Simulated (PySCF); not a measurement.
Ga2(mu-Cl)2(Me)4 (C4H12Cl2Ga2), SMILES [CH3][Ga]([CH3])[Cl].[CH3][Ga]([CH3])[Cl] (of the two monomers; the molecule is their bridged dimer), neutral, multiplicity 1. Atoms are numbered in the order given.

```xyz
20

Ga     1.6975     0.0000    -0.0015
Ga    -1.6975     0.0000    -0.0015
Cl     0.0000    -1.6934     0.0110
C      2.4454     0.0000     1.8035
H      3.0693     0.8924     1.9642
H      1.6360     0.0000     2.5472
H      3.0693    -0.8924     1.9642
C      2.4170     0.0000    -1.8181
H      3.0383     0.8924    -1.9887
H      3.0383    -0.8924    -1.9887
H      1.5962     0.0000    -2.5492
Cl     0.0000     1.6934     0.0110
C     -2.4454     0.0000     1.8035
H     -3.0693     0.8924     1.9642
H     -3.0693    -0.8924     1.9642
H     -1.6360     0.0000     2.5472
C     -2.4170     0.0000    -1.8181
H     -3.0383     0.8924    -1.9887
H     -1.5962     0.0000    -2.5492
H     -3.0383    -0.8924    -1.9887
```
Charge 0, spin multiplicity 1.

Coordinates come from a PBE0-D3(BJ)/def2-SVP optimisation. The isomer is the one that the SMILES or the coordinates give; other isomers of the formula were not compared.

The numbers are results of CAM-B3LYP/def2-SVP (PySCF), not measurements.

ESP charges are fitted to the potential on shells at 1.4 to 2.0 van der Waals radii. Atomic charges (e):

| atom | meta-Löwdin | ESP fit | Mulliken | Löwdin | IAO |
|---|---|---|---|---|---|
| Ga1 | 0.59 | 0.75 | 0.44 | 0.07 | 0.78 |
| Ga2 | 0.59 | 0.75 | 0.44 | 0.07 | 0.78 |
| Cl3 | -0.25 | -0.30 | -0.31 | 0.12 | -0.27 |
| C4 | -0.51 | -0.70 | -0.21 | -0.23 | -0.69 |
| H5 | 0.11 | 0.16 | 0.05 | 0.05 | 0.14 |
| H6 | 0.11 | 0.15 | 0.05 | 0.05 | 0.15 |
| H7 | 0.11 | 0.16 | 0.05 | 0.05 | 0.14 |
| C8 | -0.51 | -0.71 | -0.21 | -0.23 | -0.69 |
| H9 | 0.11 | 0.17 | 0.05 | 0.05 | 0.14 |
| H10 | 0.11 | 0.17 | 0.05 | 0.05 | 0.14 |
| H11 | 0.11 | 0.15 | 0.05 | 0.05 | 0.15 |
| Cl12 | -0.25 | -0.30 | -0.31 | 0.12 | -0.27 |
| C13 | -0.51 | -0.70 | -0.21 | -0.23 | -0.69 |
| H14 | 0.11 | 0.16 | 0.05 | 0.05 | 0.14 |
| H15 | 0.11 | 0.16 | 0.05 | 0.05 | 0.14 |
| H16 | 0.11 | 0.15 | 0.05 | 0.05 | 0.15 |
| C17 | -0.51 | -0.71 | -0.21 | -0.23 | -0.69 |
| H18 | 0.11 | 0.17 | 0.05 | 0.05 | 0.14 |
| H19 | 0.11 | 0.15 | 0.05 | 0.05 | 0.15 |
| H20 | 0.11 | 0.17 | 0.05 | 0.05 | 0.14 |
